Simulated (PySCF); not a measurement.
$^{19}$F chemical shifts

Calculated, not measured (PySCF 2.14.0 with density-fitted response routines): GFN2-xTB structure, GIAO PBE0/pcSseg-1 shieldings. Single conformer, rapidly exchanging positions averaged, no relativistic terms, in vacuum.

Shieldings were converted by a linear fit to measured shifts: $^{19}$F (scatter 6.0 ppm rms, 7.0 ppm with the 5 outliers that the fit left out vs CFCl3, solution or neat liquid, with a term for F on sp3 carbon). A few per cent of atoms miss by over 2 rms, more outside the fitted compound classes.

Problem. Give the $^{19}$F shifts of `C=C[C@@](F)(CC(F)(F)F)C(=O)F`, `CCC(F)(CC)C(=O)F`.

Solution. 
```csv
compound,environment,δ (ppm)
[CH2:1]=[CH:2][C@@:3]([F:4])([CH2:5][C:6]([F:7])([F:8])[F:9])[C:10](=[O:11])[F:12],F12: fluorine bonded to C,16.3
[CH2:1]=[CH:2][C@@:3]([F:4])([CH2:5][C:6]([F:7])([F:8])[F:9])[C:10](=[O:11])[F:12],F7/8/9: fluorine of a CF3 group (×3),-61.4
[CH2:1]=[CH:2][C@@:3]([F:4])([CH2:5][C:6]([F:7])([F:8])[F:9])[C:10](=[O:11])[F:12],F4: fluorine on an sp3 carbon,-167.1
[CH3:1][CH2:2][C:3]([F:4])([CH2:5][CH3:6])[C:7](=[O:8])[F:9],F9: fluorine bonded to C,49.7
[CH3:1][CH2:2][C:3]([F:4])([CH2:5][CH3:6])[C:7](=[O:8])[F:9],F4: fluorine on an sp3 carbon,-182.8
```

Problem. Order these by $^{19}$F shift, lowest first.
A. CC/C=C\F
B. FC(F)c1cccc2c1COC2
C. C[Si]([SiH3])([SiH3])CF
D. C=Cc1ccccc1OC(F)F
E. C=Cc1coc(C(=O)F)c1
F. C=C[C@H](C)F

Solution. C (-255.1 ppm, fluorine on an sp3 carbon), F (-190.4 ppm, fluorine on an sp3 carbon), A (-125.4 ppm, vinylic fluorine), B (-105.6 ppm, fluorine of a CF2 group), D (-79.8 ppm, fluorine of a CF2 group), E (10.1 ppm, fluorine bonded to C).

Run times: 8 timed runs behind this (PBE0/pcSseg-1 NMR shielding; inputs of 12 to 20 atoms) took 8 s to 1.9 min of wall time each (median 50 s), on one thread of Arm Neoverse N1 or Arm Neoverse V1 (where recorded). Some hosts were shared with other jobs.
